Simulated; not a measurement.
Ideal-gas functions of `[OH][Sn]([F])([F])[SiH3]` at 400 K and 1 bar, from a frequency run at PBE0-D4/def2-TZVP.

Molar mass 204.82 g/mol, point group Cs (symmetry number 1), electronic degeneracy 1, moments of inertia 174.61, 326.966, 329.563 u Å². Harmonic wavenumbers (cm⁻¹, unscaled): 48, 77, 84, 121, 179, 186, 212, 311, 498, 499, 621, 622, 650, 834, 860, 930, 930, 2248, 2274, 2275, 3878.

Use S(trans) = R[1.5 ln M + 2.5 ln T − 1.1517]; rotational temperatures θ = 24.2544 K / I; S(rot) = R[ln(√π/σ · √(T³/θAθBθC)) + 1.5]; for each mode x = 1.438777 ν̃/T, S = R[x/(eˣ − 1) − ln(1 − e⁻ˣ)] and H = RT x/(eˣ − 1); 1 cm⁻¹ = 0.0119627 kJ/mol; R = 8.31446 J/(mol·K).

By hand: the entropy, in J/(mol·K).

Translation 181.3. Rotation: θ = 0.1389, 0.0742, 0.0736 K, giving 121.8. Vibration, mode by mode: 22.93, 19.02, 18.30, 15.30, 12.12, 11.81, 10.77, 7.80, 4.50, 4.48, 3.17, 3.16, 2.92, 1.73, 1.61, 1.31, 1.31, 0.02, 0.02, 0.02, 0.00, in all 142.3. Electronic 0.0. Sum 445.4 J/(mol·K).

By hand: H − E and G − E in kJ/mol, counted from the electronic energy.

Zero-point energy ½ × 18337 × 0.0119627 = 109.7; thermal vibration 27.0; translation, rotation and pV give 4 RT = 13.3. H − E = 150.0 kJ/mol, and G − E = 150.0 − 400 × 445.4/1000 = -28.2 kJ/mol.

Vibration gives 32 % of the entropy, 75.5 J/(mol·K) of it from the modes under 150 cm⁻¹: soft modes count most, and the harmonic formula is weakest for them. The sum counts one conformer and one mirror image; others add a mixing term.

Wall times of runs on this molecule (9 atoms): PBE0-D4/def2-TZVP relaxation, 52 s; PBE0-D4/def2-TZVP vibrational analysis, 4.3 min. They ran on 4 threads of Arm Neoverse N1. The hosts were shared with other jobs. The program was a development build.
